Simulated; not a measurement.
C$_{7}$H$_{15}$, charge +1, singlet, geometry from GFN2-xTB (a state made from the parent by changing its charge); WB97M-V/STO-3G.

Input for the program:
Input:
```yaml
crystal:
  periodic: [false, false, false]
  atoms:
    - {symbol: C, position_ang: [3.47420869, 0.40358862, 0.07367201]}
    - {symbol: C, position_ang: [2.17633791, -0.20739114, -0.43100347]}
    - {symbol: C, position_ang: [1.07334867, -0.14286950, 0.64513119]}
    - {symbol: C, position_ang: [-0.13220600, -0.86827314, 0.37715738]}
    - {symbol: C, position_ang: [-1.44995206, -0.41770397, 0.69334418]}
    - {symbol: C, position_ang: [-1.88156466, 0.23607178, -0.68777411]}
    - {symbol: C, position_ang: [-3.30521942, 0.74619707, -0.54135702]}
    - {symbol: H, position_ang: [3.88569970, -0.16906613, 0.90077847]}
    - {symbol: H, position_ang: [3.32303395, 1.42920165, 0.40054664]}
    - {symbol: H, position_ang: [4.20822244, 0.41230443, -0.72717298]}
    - {symbol: H, position_ang: [1.82786689, 0.34838106, -1.30343888]}
    - {symbol: H, position_ang: [2.34437479, -1.24154110, -0.73347462]}
    - {symbol: H, position_ang: [1.48960521, -0.69135985, 1.51276595]}
    - {symbol: H, position_ang: [0.89402059, 0.87864220, 0.99326117]}
    - {symbol: H, position_ang: [-0.03867985, -1.78912068, -0.19379634]}
    - {symbol: H, position_ang: [-1.49056726, 0.35293871, 1.46150057]}
    - {symbol: H, position_ang: [-2.15876064, -1.22043694, 0.89088755]}
    - {symbol: H, position_ang: [-1.20832081, 1.05954441, -0.92267659]}
    - {symbol: H, position_ang: [-1.82975311, -0.50715884, -1.48241198]}
    - {symbol: H, position_ang: [-3.38450738, 1.49121788, 0.24528080]}
    - {symbol: H, position_ang: [-3.59138228, 1.21064241, -1.48376030]}
    - {symbol: H, position_ang: [-4.00057116, -0.06190781, -0.33331064]}
basis:
  gaussian:
    orbitals: STO-3G
hamiltonian:
  xc: {name: wB97M-V}
total_charge: 1
```

It wrote (shortened):

```
Functional definition: wB97M-V
707 factors; integrals over basis functions are off by at most 4.4e-5 eV
289 factors; integrals over basis functions are off by at most 1.8e-6 eV
mean field evaluation 1: about -7404.9813 eV, gradient 1.6e1 eV
mean field evaluation 2: about -7405.6693 eV, gradient 9.0e0 eV
mean field evaluation 4: about -7405.9215 eV, gradient 3.8e-1 eV
mean field evaluation 8: about -7405.7817 eV, gradient 6.3e-3 eV
mean field -7405.78172698 eV, -272.1574586473 hartree, gradient 3.7e-5 eV, S^2 0.000000; 0 other end points of the search recorded, 0 dependent functions left out
reference -7405.78176657 eV, -272.1574601022 hartree; 28, 28 occupied and 22, 22 virtual orbitals, 707 factors
Total energy: -7405.78176657 eV, -272.1574601022 hartree
```
